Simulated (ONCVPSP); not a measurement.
**calcium (Ca): ONCV pseudisation with PBE, fully relativistic reference atom.**

Input for ONCVPSP 4.0.1:

```
# ATOM AND REFERENCE CONFIGURATION
# atsym  z   nc   nv     iexc    psfile
  Ca 20.00    3    3        4      upf
#
#   n    l    f
    1    0    2.00
    2    0    2.00
    2    1    6.00
    3    0    2.00
    3    1    6.00
    4    0    2.00
#
# PSEUDOPOTENTIAL AND OPTIMIZATION
# lmax
    2
#
#   l,   rc,      ep,       ncon, nbas, qcut
    0    2.05    0.00    4    9    6.00
    1    1.35    0.00    5    8    7.30
    2    1.75    0.27    4    9    6.10
#
# LOCAL POTENTIAL
# lloc, lpopt,  rc(5),   dvloc0
    4    3    1.35   -1.00
#
# VANDERBILT-KLEINMAN-BYLANDER PROJECTORs
# l, nproj, debl
    0    2    2.70
    1    2    0.90
    2    2    1.10
#
# MODEL CORE CHARGE
# icmod, fcfact, rcfact
    0    0.00    0.00
#
# LOG DERIVATIVE ANALYSIS
# epsh1, epsh2, depsh
   -3.00    5.00    0.02
#
# OUTPUT GRID
# rlmax, drl
    6.00    0.01
#
# TEST CONFIGURATIONS
# ncnf
    4
# nvcnf
#   n    l    f
    3
    3    0    2.00
    3    1    6.00
    4    0    1.00
#
    3
    3    0    2.00
    3    1    6.00
    4    0    0.00
#
    3
    3    0    2.00
    3    1    6.00
    4    0    1.50
#
    4
    3    0    2.00
    3    1    6.00
    4    0    1.50
    3    2    0.50
#
```

Command:

```bash
oncvpspr.x < Ca.dat > Ca.out
```

Resulting log (shortened: citation, most of the input echo, consistency checks and plot data are left out):

```
ONCVPSP  (Optimized Norm-Conservinng Vanderbilt PSeudopotential)
relativistic version 4.0.1

#   n    l    f        energy (Ha)
    1    0    2.00    -1.4511737D+02
    2    0    2.00    -1.5225035D+01
    2    1    6.00    -1.2253468D+01    -1.2388959D+01
    3    0    2.00    -1.7303870D+00
    3    1    6.00    -1.0244593D+00    -1.0385584D+00
    4    0    2.00    -1.3840621D-01

Reference configufation results
  iterations    22
  all-electron total energy (Ha)   -6.80329684D+02

Begin loop to  construct optimized pseudo wave functions
and semi-local pseudopoentials for all angular momenta

Calculating optimized projector #   1

 for l=   0

    Fraction of norm inside rc  0.962918
    Optimizing pswf for qcut=   6.01 a_B^-1,  ecut=  18.04 Ha
    Residual kinetic energy error=  7.21D-07 Ha

    Energy error per electron        Cutoff
         Ha          eV             Ha
         0.01000     0.27211        3.97
         0.00100     0.02721        9.23
         0.00010     0.00272       13.01
         0.00001     0.00027       15.59

Calculating optimized projector #   2

 for l=   0

    Fraction of norm inside rc  0.056788
    Optimizing pswf for qcut=   6.01 a_B^-1,  ecut=  18.04 Ha
    Residual kinetic energy error=  9.71D-07 Ha

    Energy error per electron        Cutoff
         Ha          eV             Ha
         0.01000     0.27211        2.98
         0.00100     0.02721        5.50
         0.00010     0.00272       12.10
         0.00001     0.00027       15.25

WARNING wellstate: negative energy specified for n= 4 l=  1
WARNING scattering state with energy  0.25000000
WARNING will be used for the first projector

   Wellstate for l =  1  n =  4 kap= -2
     eigenvalue =   0.2500
     asymptotic potential =   0.7500
     half-point radius =  4.0716

Calculating optimized projector #   1

 for l=   1

    Fraction of norm inside rc  0.618667
    Optimizing pswf for qcut=   7.30 a_B^-1,  ecut=  26.67 Ha
    Residual kinetic energy error=  4.10D-04 Ha

    Energy error per electron        Cutoff
         Ha          eV             Ha
         0.01000     0.27211       10.35
         0.00100     0.02721       21.02
         0.00010     0.00272       76.59
         0.00001     0.00027      103.50

Calculating optimized projector #   2

 for l=   1

    Fraction of norm inside rc  0.081656
    Optimizing pswf for qcut=   7.30 a_B^-1,  ecut=  26.67 Ha
    Residual kinetic energy error=  9.32D-05 Ha

    Energy error per electron        Cutoff
         Ha          eV             Ha
         0.01000     0.27211        8.69
         0.00100     0.02721       12.34
         0.00010     0.00272       26.26
         0.00001     0.00027       54.43

   Wellstate for l =  1  n =  4 kap=  1
     eigenvalue =  -0.1386

Calculating optimized projector #   1

 for l=   1

    Fraction of norm inside rc  0.624653
    Optimizing pswf for qcut=   7.30 a_B^-1,  ecut=  26.67 Ha
    Residual kinetic energy error=  4.04D-04 Ha

    Energy error per electron        Cutoff
         Ha          eV             Ha
         0.01000     0.27211       10.49
         0.00100     0.02721       20.32
         0.00010     0.00272       76.61
         0.00001     0.00027      103.57

Calculating optimized projector #   2

 for l=   1

    Fraction of norm inside rc  0.081140
    Optimizing pswf for qcut=   7.30 a_B^-1,  ecut=  26.67 Ha
    Residual kinetic energy error=  9.15D-05 Ha

    Energy error per electron        Cutoff
         Ha          eV             Ha
         0.01000     0.27211        8.80
         0.00100     0.02721       12.46
         0.00010     0.00272       26.16
         0.00001     0.00027       54.17

WARNING wellstate: localized bound state found for n= 3 l= 2
WARNING this state with energy -0.07133364
WARNING will be used for the first projector

   Wellstate for l =  2  n =  4 kap= -3
     eigenvalue =   1.0287
     asymptotic potential =   1.5287
     half-point radius =  3.1748

Calculating optimized projector #   1

 for l=   2

    Fraction of norm inside rc  0.425834
    Optimizing pswf for qcut=   6.10 a_B^-1,  ecut=  18.62 Ha
    Residual kinetic energy error=  1.68D-03 Ha

    Energy error per electron        Cutoff
         Ha          eV             Ha
         0.01000     0.27211       15.28
         0.00100     0.02721       21.18
         0.00010     0.00272       93.10
         0.00001     0.00027      110.15

Calculating optimized projector #   2

 for l=   2

    Fraction of norm inside rc  0.224648
    Optimizing pswf for qcut=   6.10 a_B^-1,  ecut=  18.62 Ha
    Residual kinetic energy error=  7.58D-03 Ha

    Energy error per electron        Cutoff
         Ha          eV             Ha
         0.01000     0.27211       18.09
         0.00100     0.02721       30.89
         0.00010     0.00272       77.42
         0.00001     0.00027      117.98

   Wellstate for l =  2  n =  3 kap=  2
     eigenvalue =   0.2700

   Wellstate for l =  2  n =  4 kap=  2
     eigenvalue =   1.0280

Calculating optimized projector #   1

 for l=   2

    Fraction of norm inside rc  0.427921
    Optimizing pswf for qcut=   6.10 a_B^-1,  ecut=  18.62 Ha
    Residual kinetic energy error=  1.70D-03 Ha

    Energy error per electron        Cutoff
         Ha          eV             Ha
         0.01000     0.27211       15.29
         0.00100     0.02721       21.86
         0.00010     0.00272       93.19
         0.00001     0.00027      110.23

Calculating optimized projector #   2

 for l=   2

    Fraction of norm inside rc  0.224510
    Optimizing pswf for qcut=   6.10 a_B^-1,  ecut=  18.62 Ha
    Residual kinetic energy error=  7.63D-03 Ha

    Energy error per electron        Cutoff
         Ha          eV             Ha
         0.01000     0.27211       18.11
         0.00100     0.02721       30.95
         0.00010     0.00272       77.56
         0.00001     0.00027      118.06

Construct Vanderbilt / Kleinmman-Bylander projectors

B matrix Hermiticity error, ll=  0  kap= -1
   1   2    7.3699D-05

  Orthonormal projector coefficients  4.5525E+00  1.0384E+00

B matrix Hermiticity error, ll=  1  kap= -2
   1   2    8.9780D-05

  Orthonormal projector coefficients  2.9265E+00  9.4146E-01

B matrix Hermiticity error, ll=  1  kap=  1
   1   2    9.1008D-05

  Orthonormal projector coefficients  2.8638E+00  9.1843E-01

B matrix Hermiticity error, ll=  2  kap= -3
   1   2    6.3656D-05

  Orthonormal projector coefficients -5.0716E+00 -1.7338E+00

B matrix Hermiticity error, ll=  2  kap=  2
   1   2    6.3845D-05

  Orthonormal projector coefficients -5.0785E+00 -1.7380E+00

 Orthonormal scalar projector coefficients, l =  1
  2.9052E+00  9.3375E-01  3.6396E-04  3.3357E-05

 Orthonormal spin-orbit projector coefficients, l =  1
  6.9230E-02 -3.1889E-02  2.2448E-02 -2.6583E-03

 Orthonormal scalar projector coefficients, l =  2
 -5.0743E+00 -1.7355E+00 -3.6101E-07 -9.6769E-08

 Orthonormal spin-orbit projector coefficients, l =  2
  3.1349E-03  1.7174E-03 -3.7304E-04 -6.8079E-05

Pseudoatom total energy  -36.919008

Diagnostic tests using Vanderbilt-Kleinman-Bylander pseudopotentials
  relativistic with J = L +/- 1/2 projectors

   l  kap   rcore       rmatch      e in        delta e    norm test   slope test

   0  -1   2.0574038   2.1198710  -1.7303870   0.0000009   1.0000884   1.0000799
   0  -1   2.0574038   2.1198710  -0.1384062   0.0000009   1.0000154   1.0000123

   1  -2   1.3535082   1.3946036  -1.0244593  -0.0000149   1.0000752   1.0001118
   1   1   1.3535082   1.3946036  -1.0385584   0.0000009   1.0000796   1.0000818
   1  -2   1.3535082   1.3946036   0.2500000   0.0000015   1.0001871   1.0001871
   1   1   1.3535082   1.3946036   0.2472169   0.0000022   1.0001889   1.0001889

   2  -3   1.7505481   1.8036985  -0.0713336  -0.0000015   1.0000253   1.0000442
   2   2   1.7505481   1.8036985  -0.0719542   0.0000057   1.0000381   0.9999964
   2  -3   1.7505481   1.8036985   1.0286664   0.0000009   1.0001368   1.0001368
   2   2   1.7505481   1.8036985   1.0278840   0.0000011   1.0001362   1.0001362

Diagnostic tests using Vanderbilt-Kleinman-Bylander pseudopotentials
  relativistic with scalar and spin-orbit non-local projectors

   l  kap   rcore       rmatch      e in        delta e    norm test   slope test

   0  -1   2.0574038   2.1198710  -1.7303870   0.0000009   1.0000884   1.0000799
   0  -1   2.0574038   2.1198710  -0.1384062   0.0000009   1.0000154   1.0000123

   1  -2   1.3535082   1.3946036  -1.0244593  -0.0000221   1.0000756   1.0001017
   1   1   1.3535082   1.3946036  -1.0385584  -0.0000063   1.0000801   1.0000719
   1  -2   1.3535082   1.3946036   0.2500000  -0.0000108   1.0001875   1.0001875
   1   1   1.3535082   1.3946036   0.2472169  -0.0000101   1.0001892   1.0001892

   2  -3   1.7505481   1.8036985  -0.0713336  -0.0000015   1.0000253   1.0000444
   2   2   1.7505481   1.8036985  -0.0719542   0.0000057   1.0000381   0.9999966
   2  -3   1.7505481   1.8036985   1.0286664   0.0000010   1.0001368   1.0001368
   2   2   1.7505481   1.8036985   1.0278840   0.0000011   1.0001362   1.0001362

Ghost test for J = L + 1/2

 Testing for bound ghosts
   n   l    E NL Schr. Eq   E Basis Diag.   E Cutoff

   1   0       -1.730386       -1.730386     82.88
   2   0       -0.138405       -0.097092     82.88

   2   1       -1.024474       -1.022781    164.91

   3   2       -0.071335       -0.052805    144.37

 Testing for highly-localized positive-energy ghosts
       l    <radius>/rc     E Basis Diag.   E Cutoff

Ghost test for J = L - 1/2

 Testing for bound ghosts
   n   l    E NL Schr. Eq   E Basis Diag.   E Cutoff

   1   0       -1.730386       -1.730386     82.88
   2   0       -0.138405       -0.097092     82.88

   2   1       -1.038558       -1.036958    164.91

   3   2       -0.071948       -0.053588    144.37

 Testing for highly-localized positive-energy ghosts
       l    <radius>/rc     E Basis Diag.   E Cutoff

Test configuration 0

   n   l kap    f        eae           eps        diff
   1   0  -1  2.0000 -145.11737075
   2   0  -1  2.0000  -15.22503503
   2   1  -2  4.0000  -12.25346774
   2   1   1  2.0000  -12.38895909
   3   0  -1  2.0000   -1.73038703   -1.73038614    8.88E-07
   3   1  -2  4.0000   -1.02445930   -1.02447425   -1.49E-05
   3   1   1  2.0000   -1.03855841   -1.03855753    8.86E-07
   4   0  -1  2.0000   -0.13840621   -0.13840529    9.22E-07

    Total energies and differences
      AE_ref= -6.80329684E+02  AE_tst= -6.80329684E+02  dif=  0.00E+00
      PS_ref= -3.69190076E+01  PS_tst= -3.69190076E+01  dif=  6.39E-14
      PSP excitation error= -6.39E-14

Test configuration 1

   n   l kap    f        eae           eps        diff
   1   0  -1  2.0000 -145.37612956
   2   0  -1  2.0000  -15.48250154
   2   1  -2  4.0000  -12.51103777
   2   1   1  2.0000  -12.64653905
   3   0  -1  2.0000   -1.98399932   -1.98437486   -3.76E-04
   3   1  -2  4.0000   -1.27703016   -1.27711934   -8.92E-05
   3   1   1  2.0000   -1.29119507   -1.29127351   -7.84E-05
   4   0  -1  1.0000   -0.32946388   -0.32948110   -1.72E-05

    Total energies and differences
      AE_ref= -6.80329684E+02  AE_tst= -6.80097820E+02  dif=  2.32E-01
      PS_ref= -3.69190076E+01  PS_tst= -3.66871377E+01  dif=  2.32E-01
      PSP excitation error= -5.26E-06

Test configuration 2

   n   l kap    f        eae           eps        diff
   1   0  -1  2.0000 -145.68908725
   2   0  -1  2.0000  -15.79307277
   2   1  -2  4.0000  -12.82178731
   2   1   1  2.0000  -12.95730669
   3   0  -1  2.0000   -2.28691025   -2.28802599   -1.12E-03
   3   1  -2  4.0000   -1.57750513   -1.57780972   -3.05E-04
   3   1   1  2.0000   -1.59181802   -1.59212267   -3.05E-04
   4   0  -1  0.0000   -0.53423930   -0.53423930    0.00E+00

    Total energies and differences
      AE_ref= -6.80329684E+02  AE_tst= -6.79663439E+02  dif=  6.66E-01
      PS_ref= -3.69190076E+01  PS_tst= -3.62527107E+01  dif=  6.66E-01
      PSP excitation error= -5.20E-05

Test configuration 3

   n   l kap    f        eae           eps        diff
   1   0  -1  2.0000 -145.23939661
   2   0  -1  2.0000  -15.34655716
   2   1  -2  4.0000  -12.37503044
   2   1   1  2.0000  -12.51052566
   3   0  -1  2.0000   -1.85041870   -1.85056373   -1.45E-04
   3   1  -2  4.0000   -1.14409481   -1.14413544   -4.06E-05
   3   1   1  2.0000   -1.15821918   -1.15824594   -2.68E-05
   4   0  -1  1.5000   -0.23083977   -0.23084356   -3.79E-06

    Total energies and differences
      AE_ref= -6.80329684E+02  AE_tst= -6.80237675E+02  dif=  9.20E-02
      PS_ref= -3.69190076E+01  PS_tst= -3.68269980E+01  dif=  9.20E-02
      PSP excitation error= -4.60E-07

Test configuration 4

   n   l kap    f        eae           eps        diff
   1   0  -1  2.0000 -145.06632035
   2   0  -1  2.0000  -15.16277547
   2   1  -2  4.0000  -12.19222527
   2   1   1  2.0000  -12.32777652
   3   0  -1  2.0000   -1.67547201   -1.67644992   -9.78E-04
   3   1  -2  4.0000   -0.97302037   -0.97370375   -6.83E-04
   3   1   1  2.0000   -0.98690867   -0.98760232   -6.94E-04
   4   0  -1  1.5000   -0.12632792   -0.12626276    6.52E-05
   3   2  -3  0.3000   -0.04045105   -0.04068560   -2.35E-04
   3   2   2  0.2000   -0.04094280   -0.04117581   -2.33E-04

    Total energies and differences
      AE_ref= -6.80329684E+02  AE_tst= -6.80290997E+02  dif=  3.87E-02
      PS_ref= -3.69190076E+01  PS_tst= -3.68804196E+01  dif=  3.86E-02
      PSP excitation error=  9.95E-05
```

The run took about 6.2 s on one core of a shared server CPU.
